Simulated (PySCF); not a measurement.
Gas-phase reaction: 3 Si(OH)4 + C3H6 (propylene) = 3 Si(OH)3OCH3

Method: PySCF energies plus ideal-gas RRHO corrections (1 bar). † marks an energy on the PBE0/def2-TZVP geometry and frequencies; other levels use their own. All species are closed-shell singlets. Si(OH)3OCH3: computed as isolated molecules; such fragments, hydroxides, amides, oligomers or adducts are transient or little studied in the gas.

PBE0/def2-SVP† gives ΔH°(298 K) = 40 kJ.

Task: What do PBE/def2-TZVP†, PBE0/def2-TZVP, ωB97X-V/def2-TZVP† give?

Result: PBE/def2-TZVP†: 78 kJ; PBE0/def2-TZVP: 72 kJ; ωB97X-V/def2-TZVP†: 52 kJ. For scale, ΔH°(298 K) is 40 kJ at this level, 70 kJ at ωB97M-V/def2-TZVP†, and runs from -41 to 93 kJ over the 18 levels computed.
